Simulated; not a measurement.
Consider the atomization: `NC(F)[SiH3]` → C• + F• + 6 H• + N• + Si•.

Computed with an electronic-structure code on PBE0-D4/def2-TZVP structures; ΔE is electronic, products minus reactants. CCSD(T)/CBS is the MP2 limit (def2-TZVPP, def2-QZVPP) plus CCSD(T) − MP2 in def2-TZVPP, frozen cores. This one scheme is used for every species, atoms too. DFT in def2-TZVPP. B3LYP here is the variant with VWN-RPA as its local correlation; programs differ in this. Open shells (•) are unrestricted, without spin–orbit coupling. Spin–orbit coupling would lower the free atoms: a little for C, F, Si. Each species was taken in one conformer, which may not be the lowest.

```tsv
level	ΔE (eV)
B3LYP	34.67
CCSD(T)/def2-SVP	32.60
SCS-MP2/def2-TZVPP	34.25
HF/CBS(def2)	24.72
```

Question: What does CCSD(T)/CBS give? (An estimate is asked.)

Answer: Computed: +34.86 eV. The listed levels differ from it by -0.19, -2.26, -0.61, -10.14 eV.

Largest T1 diagnostic among the species: 0.012.

In def2-TZVPP, CCSD(T) changes the Hartree–Fock value by +9.19 eV (the triples alone add +0.48 eV) and MP2 changes it by +9.50 eV; breaking electron pairs costs correlation energy, which Hartree–Fock lacks. From PBE to PBE0 (25 % exact exchange), in def2-TZVPP and without D4, ΔE moves by −0.68 eV: exact exchange takes away binding that semilocal exchange gives to molecules.

For atomizations the MP2-based limit and the directly extrapolated one differ by several kJ/mol either way, and by 10 to 25 for some Ge, Se and Sn compounds, so smaller differences from it don't rank the levels.

Wall-clock times of runs on species here (10 atoms): CCSD(T)/def2-SVP single point, 4.2 s; PBE0-D4/def2-TZVPP single point, 4.2 s; MP2/def2-QZVPP single point, 29 s; PBE0-D4/def2-TZVP relaxation, 31 s; CCSD(T)/def2-TZVPP single point, 2.1 min; PBE0-D4/def2-TZVP vibrational analysis, 2.5 min. They ran on 2 threads of Arm Neoverse V1. The hosts were shared, so the times are rough. The program was a development build.
